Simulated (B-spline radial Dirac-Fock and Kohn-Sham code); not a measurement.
## What relativity does to the binding energies of Cf³²⁺

System: californium as Cf³²⁺ in the configuration [Kr] 4d10 4f14 5s2 5p4.

Both columns are ΔSCF binding energies of the configuration average from a radial atomic solver: non-relativistic Hartree-Fock with a point nucleus, and Dirac-Fock with a finite nucleus and the Coulomb interaction alone, averaged over the two j levels with weights 2j+1.

```
shell  Hartree-Fock (eV)  Dirac-Fock (eV)  shift (eV)  shift (%)
   1s           116170.5         136860.1   +20689.52     +17.81
   2s            21356.0          27147.9    +5791.94     +27.12
   2p            20711.0          22728.3    +2017.34      +9.74
   3s             6254.0           7771.9    +1517.89     +24.27
   3p             5935.8           6527.9     +592.11      +9.98
   3d             5348.8           5328.1      -20.78      -0.39
   4s             2329.4           2767.3     +437.93     +18.80
   4d             1894.6           1891.9       -2.73      -0.14
   4f             1504.8           1462.9      -41.89      -2.78
   5s             1127.8           1270.2     +142.36     +12.62
   5p             1059.2           1114.4      +55.21      +5.21
```

Relativity binds 1s, 2s, 2p, 3s, 3p, 4s, 5s, 5p more strongly, among those listed most of all 2s in relative terms, and 3d, 4d, 4f more weakly, because the contracted s and p shells screen the nucleus better.

Values without a named source are computed, but for edge energies of neutral atoms, which are taken from tables.
